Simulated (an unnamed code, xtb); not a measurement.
PBE against CCSD(T) for [AlH4]−, multiplicity 1. Each level is taken at its own relaxed geometries (xtb for GFN1-xTB, GFN2-xTB; the unnamed code for the rest; where no basis is named, def2-TZVPD; correlated levels with the program's default frozen cores; DFT functionals carry a dispersion term only where D3 is named).

The structure compared is the lowest at CCSD(T) among those that both levels reach and that pass the checks made (modes over 15 cm⁻¹, clear bonding, no singlet with degenerate open orbitals and, where defined, T1 under 0.022 for singlets or 0.03 for open shells and <S²> within 0.1 of the pure value). Its geometry at PBE:

```xyz
5

Al     0.0000     0.0000     0.0000
H      1.0047    -0.3592     1.2651
H     -1.1386     1.0950     0.4935
H     -0.7507    -1.3811    -0.5177
H      0.8846     0.6454    -1.2410
```
Charge -1, spin multiplicity 1.

```csv
quantity,GFN1-xTB,GFN2-xTB,HF/6-31G*,HF,PBE,r2SCAN,MP2,CCSD(T)
mean Al–H bond (Å),1.606,1.628,1.651,1.646,1.655,1.645,1.641,…
highest mode (cm⁻¹),1552,1472,1803,1786,1680,1725,1773,…
harmonic zero-point energy (kcal/mol),14.27,13.38,15.86,15.59,14.53,14.98,15.38,…
```

Question: Estimate the withheld CCSD(T) values from the levels shown.

Answer: 
- mean Al–H bond (Å), CCSD(T): 1.645
- highest mode (cm⁻¹), CCSD(T): 1743
- harmonic zero-point energy (kcal/mol), CCSD(T): 15.13

PBE − CCSD(T): mean Al–H bond (Å) +0.010; highest mode (cm⁻¹) -64; harmonic zero-point energy (kcal/mol) -0.59.

The ab initio and DFT runs are restricted. Only some starts were tried; other isomers or loose complexes may lie lower. Modes are matched by rank, not by symmetry. 

CCSD(T) is a level with limits of its own, so these are differences from it and not errors. Differences are taken before rounding.
Bonds are judged by distance (1.2 times the sum of covalent radii, 1.32 for bridging hydrogen, 1.5 where pieces are held stiffly; atoms across a flat four-ring of two O, N, S or halogen bridges, and doubly bridged s-block atoms, are not joined).
